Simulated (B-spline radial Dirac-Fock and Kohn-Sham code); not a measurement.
# Compton profile of Po⁷⁺

System: the Po⁷⁺ ion, configuration [Xe] 4f14 5d9.

Model: the impulse approximation on Dirac-Fock orbitals of the configuration average with a finite nucleus. Program: a radial atomic solver. pz is in atomic units of momentum; subshell profiles are per electron, for a selection of subshells; open shells are spread over both j values by their weights.

```csv
pz,J total,J 3s1/2,J 3p3/2,J 4p1/2,J 5d5/2
0,6.670,0.0666,0.0425,0.0848,0.188
0.3,6.641,0.0665,0.0425,0.0848,0.188
0.4,6.619,0.0664,0.0425,0.0848,0.188
0.5,6.589,0.0663,0.0425,0.0848,0.188
0.6,6.551,0.0661,0.0425,0.0848,0.188
0.8,6.449,0.0657,0.0425,0.0847,0.187
1,6.304,0.0652,0.0425,0.0846,0.185
1.2,6.113,0.0646,0.0425,0.0844,0.180
1.4,5.873,0.0639,0.0425,0.0840,0.172
1.6,5.591,0.0630,0.0425,0.0835,0.160
1.8,5.278,0.0621,0.0425,0.0828,0.146
2,4.950,0.0611,0.0424,0.0819,0.129
2.5,4.165,0.0582,0.0423,0.0784,0.0849
3,3.547,0.0548,0.0420,0.0733,0.0485
4,2.826,0.0472,0.0411,0.0588,0.0129
5,2.397,0.0391,0.0395,0.0418,0.00582
7,1.660,0.0240,0.0338,0.0160,0.00497
10,0.9444,0.0100,0.0219,0.00578,0.00158
15,0.4660,0.00513,0.00677,0.00442,0.000337
20,0.2631,0.00474,0.00223,0.00148,0.000298
30,0.1032,0.00155,0.00171,0.000323,8.82e-05
40,0.04866,0.000309,0.00106,0.000282,1.93e-05
60,0.01570,0.000159,0.000232,9.44e-05,1.22e-06
100,0.003464,6.64e-05,1.42e-05,9.68e-06,< 1e-6
```

J(0) = 6.670. The 5d5/2 subshell gives the largest part, 15 %.

Mean momentum ⟨p⟩ by subshell (a.u.): 1s1/2 94.3, 2s1/2 33.6, 2p1/2 44.0, 2p3/2 37.2, 3s1/2 16.9, 3p1/2 20.1, 3p3/2 18.1, 3d3/2 21.7, 3d5/2 21.0, 4s1/2 8.85, 4p1/2 9.97, 4p3/2 9.10, 4d3/2 10.1, 4d5/2 9.87, 4f5/2 10.5, 4f7/2 10.4, 5s1/2 4.04, 5p1/2 4.33, 5p3/2 3.96, 5d3/2 3.91, 5d5/2 3.79.

Values without a named source are computed, but for edge energies of neutral atoms, which are taken from tables.
